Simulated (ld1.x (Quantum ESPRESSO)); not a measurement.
**Pseudopotential generation for Pu (Z = 94): TM, PBE, scalar-relativistic.**

ld1.x (Quantum ESPRESSO) 7.5 was run on this input:

```
&input
   title='Pu', zed=94., rel=1, dft='PBE', iswitch=3,
   config='[Rn] 5f6 6d1 7s1 7p0',
   nld=4, rlderiv=2.70, eminld=-6.0, emaxld=5.0, deld=0.02
 /
 &inputp
   pseudotype=2, tm=.true., lloc=2,
   nlcc=.true., rcore=1.55,
   file_pseudopw='Pu.UPF', file_wfcaegen='ae.wfc', file_wfcncgen='nc.wfc', file_beta='beta', file_chi='chi'
 /
4
6S  1  0   2.00   0.00  2.10  2.10  0.0
6P  2  1   6.00   0.00  2.50  2.50  0.0
5F  4  3   6.00   0.00  1.70  1.70  0.0
6D  3  2   1.00   0.00  2.50  2.50  0.0
 &test
   configts(1)='5f6 6s2 6p6 6d1 7s1 7p0'
 /
```

Command:

```bash
ld1.x < Pu.in > Pu.out
```

The program printed (shortened: banner, matrices, multipoles, cross overlaps and the repeated all-electron block are left out):

```
Program LD1 v.7.5
     --------------------------- All-electron run ----------------------------

     Pu
     scalar relativistic calculation

     atomic number is 94.00
     dft =PBE   lsd =0 sic =0 latt =0  beta=0.20 tr2=1.0E-14
     Exchange-correlation= PBE
                           (   1   4   3   4   0   0   0)
     mesh =1293 r(mesh) = 100.15362 a.u. xmin = -7.00 dx = 0.01250
     1 Ry =  13.60569312 eV, c = 137.03599908

     n l     nl                  e(Ry)          e(Ha)          e(eV)
     1 0     1S 1( 2.00)     -8996.9711     -4498.4855   -122410.0276
     2 0     2S 1( 2.00)     -1695.9668      -847.9834    -23074.8037
     2 1     2P 1( 6.00)     -1396.7497      -698.3749    -19003.7479
     3 0     3S 1( 2.00)      -431.0579      -215.5290     -5864.8419
     3 1     3P 1( 6.00)      -348.4963      -174.2481     -4741.5336
     4 0     4S 1( 2.00)      -111.1164       -55.5582     -1511.8152
     4 1     4P 1( 6.00)       -84.1920       -42.0960     -1145.4903
     3 2     3D 1(10.00)      -279.5851      -139.7925     -3803.9485
     5 0     5S 1( 2.00)       -24.7660       -12.3830      -336.9584
     5 1     5P 1( 6.00)       -16.3605        -8.1802      -222.5959
     4 2     4D 1(10.00)       -58.0225       -29.0112      -789.4360
     6 0     6S 1( 2.00)        -3.5655        -1.7827       -48.5105
     5 2     5D 1(10.00)        -7.7576        -3.8788      -105.5470
     4 3     4F 1(14.00)       -30.5818       -15.2909      -416.0872
     6 1     6P 1( 6.00)        -1.6113        -0.8057       -21.9232
     5 3     5F 1( 6.00)        -0.1121        -0.0560        -1.5246
     6 2     6D 1( 1.00)        -0.0814        -0.0407        -1.1074
     7 0     7S 1( 1.00)        -0.2713        -0.1356        -3.6907
     7 1     7P 1( 0.00)        -0.0703        -0.0351        -0.9564

     final scf error:  4.2E-15 reached in  35 iterations

     Etot =  -59141.917358 Ry,  -29570.958679 Ha, -804666.778276 eV

     Ekin =   70328.197319 Ry,   35164.098660 Ha,  956863.870617 eV
     Encl = -150439.720154 Ry,  -75219.860077 Ha,-2046836.665930 eV
     Eh   =   21951.387346 Ry,   10975.693673 Ha,  298663.839849 eV
     Exc  =    -981.781868 Ry,    -490.890934 Ha,  -13357.822812 eV

     normalization and overlap integrals

     s(1S/1S) =  1.000000  <r> =   0.0132  <r2> =    0.0002  r(max) =   0.0078
     s(2S/2S) =  1.000000  <r> =   0.0554  <r2> =    0.0037  r(max) =   0.0465
     s(2P/2P) =  1.000000  <r> =   0.0520  <r2> =    0.0033  r(max) =   0.0400
     s(3S/3S) =  1.000000  <r> =   0.1430  <r2> =    0.0235  r(max) =   0.1329
     s(3P/3P) =  1.000000  <r> =   0.1479  <r2> =    0.0254  r(max) =   0.1362
     s(4S/4S) =  1.000000  <r> =   0.3091  <r2> =    0.1078  r(max) =   0.2957
     s(4P/4P) =  1.000000  <r> =   0.3340  <r2> =    0.1266  r(max) =   0.3148
     s(3D/3D) =  1.000000  <r> =   0.1347  <r2> =    0.0212  r(max) =   0.1115
     s(5S/5S) =  1.000000  <r> =   0.6390  <r2> =    0.4562  r(max) =   0.6106
     s(5P/5P) =  1.000000  <r> =   0.7209  <r2> =    0.5830  r(max) =   0.6748
     s(4D/4D) =  1.000000  <r> =   0.3462  <r2> =    0.1378  r(max) =   0.3188
     s(6S/6S) =  1.000000  <r> =   1.4167  <r2> =    2.2446  r(max) =   1.2927
     s(5D/5D) =  1.000000  <r> =   0.8431  <r2> =    0.8073  r(max) =   0.7647
     s(4F/4F) =  1.000000  <r> =   0.3404  <r2> =    0.1354  r(max) =   0.2744
     s(6P/6P) =  1.000000  <r> =   1.7819  <r2> =    3.5873  r(max) =   1.5593
     s(5F/5F) =  1.000000  <r> =   1.4561  <r2> =    2.8198  r(max) =   0.9942
     s(6D/6D) =  1.000000  <r> =   3.9193  <r2> =   19.5339  r(max) =   2.5073
     s(7S/7S) =  1.000000  <r> =   4.1994  <r2> =   20.1004  r(max) =   3.5138
     s(7P/7P) =  1.000000  <r> =   6.7425  <r2> =   52.7516  r(max) =   5.3747

     ------------------------ End of All-electron run ------------------------

     --------------------- Generating NC pseudopotential ---------------------

      Generating local pot.: lloc=2, matching radius rcloc =   2.5000

      Computing core charge for nlcc:

       r > 1.56 : true rho core
       r < 1.56 : rho core = a sin(br)/r    a=   2.31  b=   1.81

      Integrated core pseudo-charge :   3.29

      Wfc   6S  rcut= 2.079  Using Troullier-Martins method

      Wfc   6P  rcut= 2.476  Using Troullier-Martins method

      Wfc   5F  rcut= 1.702  Using Troullier-Martins method

     ------------------- End of pseudopotential generation -------------------

     Computing logarithmic derivative in   2.68579
     Computing logarithmic derivative in   2.68579
     Computing the partial wave expansion
     R is outside the sphere for l=    0 j= 0.00
     R is outside the sphere for l=    1 j= 0.00
       no projector for channel:   2
     R is outside the sphere for l=    3 j= 0.00

     ---------------------- Testing the pseudopotential ----------------------

     Pu
     scalar relativistic calculation

     atomic number is 94.00   valence charge is 16.00
     dft =PBE   lsd =0 sic =0 latt =0  beta=0.20 tr2=1.0E-14
     mesh =1293 r(mesh) = 100.15362 xmin = -7.00 dx = 0.01250

     n l     nl             e AE (Ry)        e PS (Ry)    De AE-PS (Ry)
     4 3     5F   1( 6.00)       -0.11205       -0.11205       -0.00001
     1 0     6S   1( 2.00)       -3.56546       -3.56546        0.00000
     2 1     6P   1( 6.00)       -1.61133       -1.61133        0.00000
     3 2     6D   1( 1.00)       -0.08139       -0.08139       -0.00000
     2 0     7S   1( 1.00)       -0.27126       -0.30499        0.03373  !
     3 1     7P   1( 0.00)       -0.07030       -0.07163        0.00133

     eps = 5.3E-15  iter = 19

     Etot =  -59141.917358 Ry,  -29570.958679 Ha, -804666.778276 eV
     Etotps =  -146.202201 Ry,     -73.101101 Ha,   -1989.182286 eV

     Ekin =      84.556769 Ry,      42.278385 Ha,    1150.453452 eV
     Encl =    -282.546343 Ry,    -141.273172 Ha,   -3844.238837 eV
     Ehrt =     129.896226 Ry,      64.948113 Ha,    1767.328187 eV
     Ecxc =     -20.662886 Ry,     -10.331443 Ha,    -281.132889 eV
     (Ecc =      -2.311142 Ry,      -1.155571 Ha,     -31.444693 eV)
     Epseu=     -57.445967 Ry,     -28.722984 Ha,    -781.592199 eV

     ---------------------- End of pseudopotential test ----------------------
```

The potential misses its own reference levels by up to 0.5 eV. ld1.x takes every shell without a wave as core, so the model core holds the 7s electrons as well and exchange and correlation see them twice. This cancels in the reference configuration, but the file is broken for other ones, and its errors say nothing about a proper core correction.

Generation and configuration tests took about 4.4 s on one core of a shared server CPU.

Transferability test of the new file with ld1.x, input:

```
&input
   title='Pu', zed=94., rel=1, dft='PBE', iswitch=2,
   config='[Rn] 5f6 6d1 7s1 7p0'
 /
 &test
   file_pseudo='Pu.UPF', nconf=8,
   configts(1)='5f6 6s2 6p6 6d1 7s1 7p0',
   configts(2)='5f6 6s2 6p6 6d0 7s2 7p0',
   configts(3)='5f6 6s2 6p6 6d0 7s1 7p0',
   configts(4)='5f6 6s2 6p6 6d0 7s0 7p0',
   configts(5)='5f6 6s2 6p6 6d0 7s0 7p1',
   configts(6)='5f6 6s2 6p6 6d0.5 7s1.5 7p0',
   configts(7)='5f6 6s1 6p6 6d0 7s2 7p0',
   configts(8)='5f4 6s2 6p6 6d0 7s0 7p0'
 /
```

```bash
ld1.x < Pu.test.in > Pu.test.out
```

Pseudopotential blocks of its output, shortened (energy terms left out; the distinct warnings before each block abridged to one line each):

```
     ---------------------- Testing the pseudopotential ----------------------

     n l     nl             e AE (Ry)        e PS (Ry)    De AE-PS (Ry)
     4 3     5F   1( 6.00)       -0.11205       -0.11205       -0.00001
     1 0     6S   1( 2.00)       -3.56546       -3.56546        0.00000
     2 1     6P   1( 6.00)       -1.61133       -1.61133        0.00000
     3 2     6D   1( 1.00)       -0.08139       -0.08139       -0.00000
     2 0     7S   1( 1.00)       -0.27126       -0.30499        0.03373  !
     3 1     7P   1( 0.00)       -0.07030       -0.07163        0.00133

     eps = 4.7E-15  iter = 19

     Etot =  -59141.917357 Ry,  -29570.958679 Ha, -804666.778270 eV
     Etotps =  -146.202201 Ry,     -73.101101 Ha,   -1989.182286 eV

     ---------------------- End of pseudopotential test ----------------------

          ---------------------- Testing the pseudopotential ----------------------

     n l     nl             e AE (Ry)        e PS (Ry)    De AE-PS (Ry)
     4 3     5F   1( 6.00)       -0.14494       -0.12024       -0.02469  !
     1 0     6S   1( 2.00)       -3.60249       -3.57769       -0.02480  !
     2 1     6P   1( 6.00)       -1.64495       -1.62516       -0.01979  !
     3 2     6D   1( 0.00)       -0.09671       -0.08540       -0.01131  !
     2 0     7S   1( 2.00)       -0.28310       -0.30642        0.02332  !
     3 1     7P   1( 0.00)       -0.07073       -0.06661       -0.00412

     eps = 9.2E-15  iter = 12

     Etot =  -59142.105551 Ry,  -29571.052776 Ha, -804669.338779 eV
     Etotps =  -146.424602 Ry,     -73.212301 Ha,   -1992.208195 eV
     dEtot_ae =      -0.188194 Ry
     dEtot_ps =      -0.222400 Ry,   Delta E=       0.034206 Ry

     ---------------------- End of pseudopotential test ----------------------

          ---------------------- Testing the pseudopotential ----------------------

     n l     nl             e AE (Ry)        e PS (Ry)    De AE-PS (Ry)
     4 3     5F   1( 6.00)       -0.59616       -0.59933        0.00317
     1 0     6S   1( 2.00)       -4.05861       -4.06089        0.00228
     2 1     6P   1( 6.00)       -2.10159       -2.10658        0.00500
     3 2     6D   1( 0.00)       -0.50007       -0.50900        0.00893  !
     2 0     7S   1( 1.00)       -0.65609       -0.71177        0.05569  !
     3 1     7P   1( 0.00)       -0.37251       -0.38763        0.01512  !

     eps = 4.8E-15  iter = 12

     Etot =  -59141.640527 Ry,  -29570.820263 Ha, -804663.011794 eV
     Etotps =  -145.920334 Ry,     -72.960167 Ha,   -1985.347285 eV
     dEtot_ae =       0.276831 Ry
     dEtot_ps =       0.281867 Ry,   Delta E=      -0.005036 Ry

     ---------------------- End of pseudopotential test ----------------------

          ---------------------- Testing the pseudopotential ----------------------

     n l     nl             e AE (Ry)        e PS (Ry)    De AE-PS (Ry)
     4 3     5F   1( 6.00)       -1.11818       -1.15892        0.04074  !
     1 0     6S   1( 2.00)       -4.58732       -4.62522        0.03791  !
     2 1     6P   1( 6.00)       -2.62665       -2.66264        0.03600  !
     3 2     6D   1( 0.00)       -0.96608       -1.00000        0.03392  !
     2 0     7S   1( 0.00)       -1.07276       -1.16843        0.09567  !
     3 1     7P   1( 0.00)       -0.71379       -0.76434        0.05055  !

     eps = 2.0E-15  iter =  7

     Etot =  -59140.779090 Ry,  -29570.389545 Ha, -804651.291353 eV
     Etotps =  -144.984209 Ry,     -72.492105 Ha,   -1972.610661 eV
     dEtot_ae =       1.138267 Ry
     dEtot_ps =       1.217992 Ry,   Delta E=      -0.079725 Ry

     ---------------------- End of pseudopotential test ----------------------

          ---------------------- Testing the pseudopotential ----------------------

     n l     nl             e AE (Ry)        e PS (Ry)    De AE-PS (Ry)
     4 3     5F   1( 6.00)       -0.70088       -0.72699        0.02611  !
     1 0     6S   1( 2.00)       -4.16733       -4.19138        0.02405  !
     2 1     6P   1( 6.00)       -2.20823       -2.23079        0.02256  !
     3 2     6D   1( 0.00)       -0.58038       -0.59896        0.01858  !
     2 0     7S   1( 0.00)       -0.72093       -0.78829        0.06736  !
     3 1     7P   1( 1.00)       -0.43077       -0.44601        0.01524  !

     eps = 5.2E-15  iter = 10

     Etot =  -59141.353572 Ry,  -29570.676786 Ha, -804659.107583 eV
     Etotps =  -145.586964 Ry,     -72.793482 Ha,   -1980.811556 eV
     dEtot_ae =       0.563785 Ry
     dEtot_ps =       0.615237 Ry,   Delta E=      -0.051452 Ry

     ---------------------- End of pseudopotential test ----------------------

          ---------------------- Testing the pseudopotential ----------------------

     n l     nl             e AE (Ry)        e PS (Ry)    De AE-PS (Ry)
     4 3     5F   1( 6.00)       -0.12621       -0.11477       -0.01144  !
     1 0     6S   1( 2.00)       -3.58158       -3.57013       -0.01145  !
     2 1     6P   1( 6.00)       -1.62586       -1.61681       -0.00905  !
     3 2     6D   1( 0.50)       -0.08752       -0.08245       -0.00508  !
     2 0     7S   1( 1.50)       -0.27598       -0.30489        0.02891  !
     3 1     7P   1( 0.00)       -0.06981       -0.06876       -0.00105

     eps = 9.3E-15  iter = 13

     Etot =  -59142.011880 Ry,  -29571.005940 Ha, -804668.064311 eV
     Etotps =  -146.313716 Ry,     -73.156858 Ha,   -1990.699520 eV
     dEtot_ae =      -0.094522 Ry
     dEtot_ps =      -0.111515 Ry,   Delta E=       0.016992 Ry

     ---------------------- End of pseudopotential test ----------------------

          Warning: n=1, l=0 expected 0 nodes, found 1
     ---------------------- Testing the pseudopotential ----------------------

     n l     nl             e AE (Ry)        e PS (Ry)    De AE-PS (Ry)
     4 3     5F   1( 6.00)       -0.92015       -0.87911       -0.04103  !
     1 0     6S   1( 1.00)       -4.38218       -4.34089       -0.04129  !
     2 1     6P   1( 6.00)       -2.37353       -2.34061       -0.03292  !
     3 2     6D   1( 0.00)       -0.65070       -0.63103       -0.01967  !
     2 0     7S   1( 2.00)       -0.75471       -0.80558        0.05087  !
     3 1     7P   1( 0.00)       -0.42737       -0.42790        0.00053

     eps = 1.6E-15  iter = 15

     Etot =  -59138.130873 Ry,  -29569.065437 Ha, -804615.260529 eV
     Etotps =  -142.477949 Ry,     -71.238975 Ha,   -1938.511251 eV
     dEtot_ae =       3.786484 Ry
     dEtot_ps =       3.724252 Ry,   Delta E=       0.062232 Ry

     ---------------------- End of pseudopotential test ----------------------

          ---------------------- Testing the pseudopotential ----------------------

     n l     nl             e AE (Ry)        e PS (Ry)    De AE-PS (Ry)
     4 3     5F   1( 4.00)       -3.16808       -3.20452        0.03645  !
     1 0     6S   1( 2.00)       -6.58951       -6.64669        0.05718  !
     2 1     6P   1( 6.00)       -4.47114       -4.51938        0.04824  !
     3 2     6D   1( 0.00)       -2.46684       -2.50092        0.03408  !
     2 0     7S   1( 0.00)       -2.31204       -2.55014        0.23809  !
     3 1     7P   1( 0.00)       -1.75428       -1.84709        0.09281  !

     eps = 6.6E-15  iter =  9

     Etot =  -59136.566526 Ry,  -29568.283263 Ha, -804593.976498 eV
     Etotps =  -140.693752 Ry,     -70.346876 Ha,   -1914.236011 eV
     dEtot_ae =       5.350832 Ry
     dEtot_ps =       5.508450 Ry,   Delta E=      -0.157618 Ry

     ---------------------- End of pseudopotential test ----------------------
```
